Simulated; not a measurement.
Reactions of CH3BrClInO, SMILES `C[O][In]([Cl])[Br]`.

Gas-phase electronic energies from the program, PBE0-D4/def2-TZVP geometries. CBS: MP2 limit from def2 TZ/QZ plus the TZ coupled-cluster correction, frozen cores. This one scheme is used for every species. Functionals use def2-TZVPP. B3LYP here is the variant with VWN-RPA as its local correlation; programs differ in this. Elements past krypton have def2 core potentials. For Br, In, Mo outer-core shells are correlated without core-valence functions, which leaves a few kJ/mol of doubt a bond. Scalar relativity is left out up to krypton. One conformer a species, not always the lowest.

```tsv
reaction	PBE-D4 (eV)	B3LYP-D4 (eV)
`C[O][In]([Cl])[Br]` + `[NH2][Al]([F])[Cl]` → `C[NH][Al]([F])[Cl]` + `[OH][In]([Cl])[Br]`	-0.19	-0.16
`C[O][In]([Cl])[Br]` + `OBOCF` → `CB(O)OCF` + `[OH][In]([Cl])[Br]`	-1.11	-1.07
`C[O][In]([Cl])[Br]` + `[O]=[Mo](=[O])([F])[Cl]` → `[Cl][In]([Cl])[Br]` + `C[O][Mo](=[O])(=[O])[F]`	-0.75	-0.83
`C[O][In]([Cl])[Br]` + `OCCCF` → `[OH][In]([Cl])[Br]` + `COCCCF`	-0.24	-0.24
`C[O][In]([Cl])[Br]` + `[OH][Al]([OH])[SH]` → `C[O][In]([OH])[Br]` + `[OH][Al]([SH])[Cl]`	0.52	0.61
```

Question: Give the CCSD(T)/CBS values in the same order. (An estimate is asked.)

Answer: the program gave: -0.18, -1.14, -0.72, -0.23, 0.56 eV.

Largest T1 diagnostic: 0.024, for `[O]=[Mo](=[O])([F])[Cl]`.

Wall times of runs on species here (4 to 15 atoms): PBE-D4/def2-TZVPP single point (14 runs), 1.8 to 5.5 s each on 2 to 8 threads; PBE0-D4/def2-TZVP vibrational analysis (11 runs), 54 s to 3.7 min each on 2 to 8 threads, plus one NVIDIA H100 GPU for one of the runs. They ran on various AMD EPYC, Arm Neoverse and Intel Xeon processors (where recorded). Some hosts and some GPUs were shared, and the program was a development build.
